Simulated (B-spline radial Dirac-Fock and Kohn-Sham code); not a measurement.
# X-ray scattering factor of Po⁵⁵⁺

System: the Po⁵⁵⁺ ion, configuration 1s2 2s2 2p6 3s2 3p6 3d10 4s1.

The run's input, task.json:

```json
{"items": [{
  "Z": 84,
  "q": 55,
  "cfg": [[1, 0, 2], [2, 0, 2], [2, 1, 6], [3, 0, 2], [3, 1, 6], [3, 2, 10], [4, 0, 1]],
  "A": 209,
  "rrms": 5.5628,
  "do": ["scatter"],
  "s": [0.0, 0.07, 0.08, 0.1, 0.13, 0.16, 0.19, 0.23, 0.29, 0.35, 0.43, 0.53, 0.64, 0.79, 0.97, 1.18, 1.45, 1.78, 2.17, 2.66, 3.26, 4.0, 4.9],
  "pz": [0, 0.1, 0.15, 0.21, 0.31, 0.45, 0.66, 0.97, 1.4, 2.1, 3.0, 4.4, 6.4, 9.4, 14.0, 20.0, 29.0, 43.0, 62.0, 91.0, 130.0],
  "hv_scatter": [2000, 5000, 8047.8, 20000, 30000, 100000, 200000, 1000000]
}]}
```

Run with: `python xray_run.py task.json out`

Model: Dirac-Fock orbitals of the configuration average with a finite nucleus. Program: a radial B-spline solver. f₀ is the Fourier transform of the spherical electron density, S the Waller-Hartree incoherent function, and s = sin θ/λ. The electron scattering factor follows from the Mott-Bethe formula f_e = 0.023934 Å⁻¹·(Z − f₀)/s².

```
s (Å⁻¹)      f₀       S  f_e (Å)
      0  29.000   0.000        –
   0.07  28.976   0.025  268.765
   0.08  28.968   0.032  205.801
    0.1  28.951   0.050  131.755
   0.13  28.917   0.085   78.010
   0.16  28.874   0.128   51.539
   0.19  28.823   0.180   36.582
   0.23  28.741   0.263   25.001
   0.29  28.589   0.413   15.769
   0.35  28.405   0.594   10.862
   0.43  28.110   0.878    7.235
   0.53  27.667   1.294    4.800
   0.64  27.090   1.815    3.325
   0.79  26.173   2.604    2.218
   0.97  24.912   3.628    1.503
   1.18  23.285   4.877    1.044
   1.45  21.065   6.514    0.716
   1.78  18.344   8.501    0.496
   2.17  15.344  10.726    0.349
   2.66  12.146  13.196    0.243
   3.26   9.225  15.703    0.168
      4   6.969  18.182    0.115
    4.9   5.538  20.504    0.078
```

f₀ starts at the number of electrons, 29, and has fallen to half at s ≈ 2.30 Å⁻¹. The sum of ⟨r²⟩ over the electrons is 0.6704 bohr². For an ion f_e diverges as s goes to zero, because of the net charge.

Values without a named source are computed, but for edge energies of neutral atoms, which are taken from tables.
